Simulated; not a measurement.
The numbers below are computed, except where a source is named.
Ds11+, configuration [Hg] 5f14 6p5 (not the ground configuration).

Level of theory: scalar-relativistic Kohn-Sham, PBEsol, spin-polarised, spherical densities, finite nucleus; open shells are filled with parallel spins first (spin-orbit coupling, left out, can overturn this in heavy ions); Fermi nuclear charge, rms radius 6.05 fm (estimated from 0.836 A^(1/3) + 0.57 fm) (a radial shooting solver on a logarithmic mesh with Libxc functionals).

Energy parts (hartree):
total: -44633.3093
kinetic: 58151.5878
electron-nucleus: -117513.2498
Hartree: 15371.4916
exchange-correlation: -643.1388

Orbitals (lengths in bohr, moments of r in powers of bohr):
orbital	occ.	eigenvalue (hartree)	<r^2>	<r^4>
1s up	1	-6726.476	0.0001501	6.996e-08
1s down	1	-6726.473	0.0001501	6.996e-08
2s up	1	-1361.985	0.002186	8.624e-06
2s down	1	-1361.983	0.002186	8.624e-06
2p up	3	-1038.518	0.002233	0.00001010
2p down	3	-1038.515	0.002233	0.00001010
3s up	1	-367.5784	0.01419	0.0003062
3s down	1	-367.5763	0.01419	0.0003062
3p up	3	-281.0322	0.01680	0.0004421
3p down	3	-281.0301	0.01680	0.0004421
3d up	5	-226.3370	0.01431	0.0003550
3d down	5	-226.3350	0.01431	0.0003550
4s up	1	-108.1724	0.06348	0.005738
4s down	1	-108.1694	0.06348	0.005738
4p up	3	-80.13939	0.07955	0.009136
4p down	3	-80.13628	0.07955	0.009136
4d up	5	-59.31797	0.08578	0.01112
4d down	5	-59.31468	0.08578	0.01112
4f up	7	-39.68199	0.07797	0.01024
4f down	7	-39.67889	0.07797	0.01024
5s up	1	-31.99693	0.2464	0.08419
5s down	1	-31.99091	0.2464	0.08418
5p up	3	-22.70115	0.3286	0.1518
5p down	3	-22.69548	0.3285	0.1516
5d up	5	-15.18008	0.4236	0.2621
5d down	5	-15.17234	0.4230	0.2613
5f up	7	-8.25284	0.6209	0.6226
5f down	7	-8.23768	0.6183	0.6170
6s up	1	-10.45284	0.9997	1.370
6s down	1	-10.42055	0.9975	1.365
6p up	3	-7.83125	1.431	2.811
6p down	2	-7.79085	1.431	2.815

The highest occupied level is 6p down at -212.00 eV. The electron density at the nucleus is 3.357e+07 e/bohr^3 (large components only). The spin density at the nucleus is -60.16 e/bohr^3 (1s -11.34, 2s 4.36, 3s 4.11, 4s 1.06, 5s 3.82, 6s -62.17). Spin moment in Bohr magnetons: 1.

Cost: the calculation behind this took 0.37 s of wall time on one thread (processor not recorded).
